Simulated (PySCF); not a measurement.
C4H7FO2. Atoms are numbered in the order given.

```xyz
14

O     -1.6018    -0.2733     1.2175
C     -1.1383    -0.5058    -0.0914
C      0.0842    -1.4480    -0.0637
C      0.9963    -0.2072     0.0533
O      2.2062    -0.2810    -0.6428
C     -0.1671     0.6086    -0.5369
F     -0.4248     1.8589    -0.0061
H     -1.8490     0.6616     1.2703
H     -1.9627    -0.7607    -0.7824
H      0.2436    -1.9525    -1.0280
H      0.1078    -2.1777     0.7562
H      1.1251     0.0717     1.1144
H      2.7468     0.4845    -0.4092
H     -0.0741     0.6928    -1.6319
```

Coordinates come from a B3LYP-D3(BJ)/def2-SVP optimisation. The structure was generated by enumeration; whether it is a known compound was not checked. Other conformers were not sampled.

The numbers are results of M06-2X/def2-TZVP (PySCF), not measurements.

Atomic charges (e):

```tsv
atom	Mulliken	IAO	meta-Löwdin	Löwdin
O1	-0.47	?	-0.54	-0.01
C2	0.02	0.08	0.11	-0.32
C3	-0.27	?	-0.22	-0.19
C4	0.02	0.09	0.11	-0.33
O5	-0.45	?	-0.54	-0.01
C6	0.06	0.14	0.17	-0.29
F7	-0.25	-0.33	-0.33	0.09
H8	0.33	0.36	0.34	0.18
H9	0.13	?	0.09	0.13
H10	0.16	?	0.12	0.15
H11	0.15	?	0.12	0.14
H12	0.13	?	0.10	0.14
H13	0.32	0.36	0.34	0.18
H14	0.13	0.14	0.11	0.14
```

**Question.** Some entries are withheld; supply them. (An estimate is asked for; the answer gives what the named calculation found.)

**Answer.** 
- O1, IAO: -0.56
- C3, IAO: -0.28
- O5, IAO: -0.56
- H9, IAO: 0.12
- H10, IAO: 0.15
- H11, IAO: 0.16
- H12, IAO: 0.13

**Question.** Give the Mayer and Wiberg (Löwdin basis) orders of the bonds. (Estimate from the structure and the level; the computed values follow.)

**Answer.** 
```tsv
bond	Mayer	Wiberg
O1–C2	1.03	1.57
C2–C3	0.90	1.13
C3–C4	0.92	1.12
C4–O5	1.08	1.61
C2–C6	0.94	1.09
C4–C6	0.94	1.11
C6–F7	0.96	1.62
O1–H8	0.88	1.00
C2–H9	1.00	0.86
C3–H10	0.96	0.85
C3–H11	0.96	0.87
C4–H12	0.98	0.82
O5–H13	0.89	1.01
C6–H14	1.00	0.84
```
